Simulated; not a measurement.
One geometry of Mn(tmeda)(tfac)2 (C16H24F6MnN2O4), several levels of theory.

```yaml
crystal:
  periodic: [false, false, false]
  atoms:
    - {symbol: Mn, position_ang: [0.163017, -0.043711, 0.161084]}
    - {symbol: N, position_ang: [0.345089, -0.220669, 2.469454]}
    - {symbol: C, position_ang: [-0.235877, 0.991449, 3.066974]}
    - {symbol: C, position_ang: [-0.384046, -1.412511, 2.926796]}
    - {symbol: C, position_ang: [1.792838, -0.330496, 2.732068]}
    - {symbol: C, position_ang: [2.620113, 0.588782, 1.831525]}
    - {symbol: N, position_ang: [2.441347, 0.281139, 0.401507]}
    - {symbol: C, position_ang: [3.122117, -0.957451, 0.000814]}
    - {symbol: C, position_ang: [2.872641, 1.399167, -0.453022]}
    - {symbol: H, position_ang: [-0.166519, 0.964893, 4.181345]}
    - {symbol: H, position_ang: [-1.299045, 1.066156, 2.770239]}
    - {symbol: H, position_ang: [0.268972, 1.896824, 2.684191]}
    - {symbol: H, position_ang: [-0.307164, -1.546242, 4.032956]}
    - {symbol: H, position_ang: [0.009665, -2.305809, 2.407430]}
    - {symbol: H, position_ang: [-1.451597, -1.305783, 2.652473]}
    - {symbol: H, position_ang: [2.085357, -1.386282, 2.561529]}
    - {symbol: H, position_ang: [2.026641, -0.107390, 3.802066]}
    - {symbol: H, position_ang: [3.696240, 0.523379, 2.128959]}
    - {symbol: H, position_ang: [2.311859, 1.642852, 1.983701]}
    - {symbol: H, position_ang: [4.229204, -0.873933, 0.125283]}
    - {symbol: H, position_ang: [2.891392, -1.165881, -1.060763]}
    - {symbol: H, position_ang: [2.751209, -1.817995, 0.587547]}
    - {symbol: H, position_ang: [3.965160, 1.601801, -0.342601]}
    - {symbol: H, position_ang: [2.656509, 1.146205, -1.508651]}
    - {symbol: H, position_ang: [2.291753, 2.304869, -0.200033]}
    - {symbol: O, position_ang: [-1.949836, -0.030565, 0.152149]}
    - {symbol: C, position_ang: [-2.638206, 0.821565, -0.500119]}
    - {symbol: C, position_ang: [-3.954857, 0.353182, -1.076734]}
    - {symbol: C, position_ang: [-2.214097, 2.160656, -0.756769]}
    - {symbol: C, position_ang: [-0.971670, 2.663813, -0.353263]}
    - {symbol: C, position_ang: [-0.629981, 4.135317, -0.647200]}
    - {symbol: F, position_ang: [-0.496521, 4.820442, 0.515496]}
    - {symbol: F, position_ang: [-1.563117, 4.770402, -1.390839]}
    - {symbol: F, position_ang: [0.550926, 4.223932, -1.305027]}
    - {symbol: O, position_ang: [-0.038659, 2.050268, 0.268116]}
    - {symbol: H, position_ang: [-4.375475, -0.456656, -0.451270]}
    - {symbol: H, position_ang: [-3.758251, -0.063416, -2.087916]}
    - {symbol: H, position_ang: [-4.687816, 1.174827, -1.188995]}
    - {symbol: H, position_ang: [-2.884000, 2.825016, -1.316008]}
    - {symbol: O, position_ang: [0.241595, -2.152523, 0.001020]}
    - {symbol: C, position_ang: [-0.354056, -2.800191, -0.925597]}
    - {symbol: C, position_ang: [-0.818515, -4.198747, -0.581832]}
    - {symbol: C, position_ang: [-0.624718, -2.277608, -2.220385]}
    - {symbol: C, position_ang: [-0.280924, -0.971575, -2.611771]}
    - {symbol: C, position_ang: [-0.778468, -0.465396, -3.979526]}
    - {symbol: F, position_ang: [-1.835950, 0.373172, -3.796205]}
    - {symbol: F, position_ang: [-1.193204, -1.459749, -4.799582]}
    - {symbol: F, position_ang: [0.179676, 0.227562, -4.622072]}
    - {symbol: O, position_ang: [0.350650, -0.096043, -1.936486]}
    - {symbol: H, position_ang: [-1.631557, -4.130769, 0.172210]}
    - {symbol: H, position_ang: [0.011662, -4.759608, -0.106558]}
    - {symbol: H, position_ang: [-1.192510, -4.761129, -1.457489]}
    - {symbol: H, position_ang: [-1.158985, -2.909542, -2.940221]}
basis:
  gaussian: {orbitals: 6-31G}
magnetization: {spin_polarized: true, initial_magnetization: 5}
hamiltonian: {xc: {name: B3LYP}, dispersion: d4}
scf: {omitted_lower_state_checks: [starts]}
output: {orbitals: {seedname: orbitals}}
```

The file start.molden holds the orbitals of an earlier run on this structure, at another level or in another basis.

```sh
$ dft run in.yaml --threads 4 --pin off --events-out ev --progress --plain --max-ram 46080MiB --backend cuda --devices 0, --max-vram 37GiB
```

It prints (some lines left out):

```
Functional definition: B3LYP
4088 factors; integrals over basis functions are off by at most 2.1e-4 eV
mean field evaluation 1: about -75730.7763 eV, gradient 8.7e1 eV
mean field evaluation 2: about -75684.3743 eV, gradient 1.4e2 eV
mean field evaluation 4: about -75761.6520 eV, gradient 8.7e0 eV
mean field evaluation 8: about -75762.9888 eV, gradient 1.6e0 eV
mean field evaluation 16: about -75763.0040 eV, gradient 1.1e-2 eV
mean field -75763.00400408 eV, -2784.2390431414 hartree, gradient 4.0e-5 eV, S^2 8.758047; 0 other end points of the search recorded, 0 dependent functions left out
reference -75763.00445133 eV, -2784.2390595777 hartree; 125, 120 occupied and 204, 209 virtual orbitals, 4088 factors
Total energy: -75766.21696266 eV, -2784.3571171915 hartree
Checks for a lower state left out: starts
```

Hardware: 4 threads of AMD EPYC 7R13 on a shared host and a share (37 GiB) of an NVIDIA H100 80GB HBM3. Wall time 8 s.

As the first input, with `gaussian: {orbitals: def2-TZVP, fitting: {mean_field: def2-universal-jkfit}, initial_orbitals: start.molden}`, `hamiltonian: {xc: hf}` (abridged; 10 s):

```
Functional definition: HF
mean field -75524.61263050 eV, -2775.4783217499 hartree, gradient 2.2e-5 eV, S^2 8.753555
Total energy: -75524.61263050 eV, -2775.4783217499 hartree
Checks for a lower state left out: starts
```

Geometry: PBE-D4/def2-SVP.

The 6-31G sets use Cartesian d functions. B3LYP takes the VWN-RPA correlation. Single mean-field runs in def2-TZVP are fitted with def2-universal-jkfit.
